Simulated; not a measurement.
Species: Rb IV. Configuration: [Ar] 3d10 4s2 4p4. All-electron calculation, Dirac Kohn-Sham, PBEsol, spin-unpolarised, spherical densities, finite nucleus; open shells fill j = l - 1/2 first; Fermi nuclear charge, rms radius 4.2036 fm. Program: a radial shooting solver on a logarithmic mesh with Libxc functionals.

Unscreened Slater integrals over Kohn-Sham orbitals (cm^-1). Large and small components are both included.

| integral | value |
|---|---|
| F0(4p3/2,4p3/2) | 125010 |
| F2(4p3/2,4p3/2) | 66234 |
| F0(4p3/2,4p1/2) | 126080 |
| G2(4p3/2,4p1/2) | 66716 |
| F0(4p3/2,4s1/2) | 132520 |
| G1(4p3/2,4s1/2) | 89333 |
| F0(4p3/2,3d5/2) | 161630 |
| F2(4p3/2,3d5/2) | 35875 |
| G1(4p3/2,3d5/2) | 11925 |
| G3(4p3/2,3d5/2) | 11231 |
| F0(4p1/2,4p1/2) | 127190 |
| F0(4p1/2,4s1/2) | 133850 |
| G1(4p1/2,4s1/2) | 90962 |
| F0(4p1/2,3d5/2) | 164180 |
| G3(4p1/2,3d5/2) | 11675 |
| F0(4s1/2,4s1/2) | 141880 |
| F0(4s1/2,3d5/2) | 180280 |
| G2(4s1/2,3d5/2) | 15577 |
| F0(3d5/2,3d5/2) | 382110 |
| F2(3d5/2,3d5/2) | 184760 |
| F4(3d5/2,3d5/2) | 116620 |

The run behind this took 0.1 s (wall time) on one thread of AMD EPYC 7R43. The host was shared, so the time is rough.
